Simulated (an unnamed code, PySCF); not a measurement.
Caution: the highest occupied level lies above zero, so the state may not be bound. Another site gives an ion 0.76 eV lower (`CO[C-]=O`) at the level frozen-core CCSD(T)/aug-cc-pVTZ // r2SCAN-D4/def2-TZVPD (unnamed code).

Delta-SCF ions had no search for a lower state. 

C₂H₃O₂, SMILES `[CH2-]OC=O` (not the most acidic site) (charge -1, multiplicity 1)

The numbers are results of r2SCAN-D4/def2-TZVPD in PySCF, not measurements.

```json
{
  "HOMO": "1.65 eV",
  "vertical detachment energy (Delta-SCF)": "1.14 eV",
  "total_energy": "-228.3953 Ha",
  "cost": "very roughly 4 core-minutes"
}
```

```xyz
7

C     -1.2740    -0.1541    -0.3060
O      0.0699    -0.7081    -0.0005
C      1.1342     0.0415    -0.0297
O      1.2063     1.2587    -0.1835
H     -1.9102    -0.7318     0.3856
H     -1.2613     0.8895     0.0442
H      2.0353    -0.5957     0.0899
```
Charge -1, spin multiplicity 1.
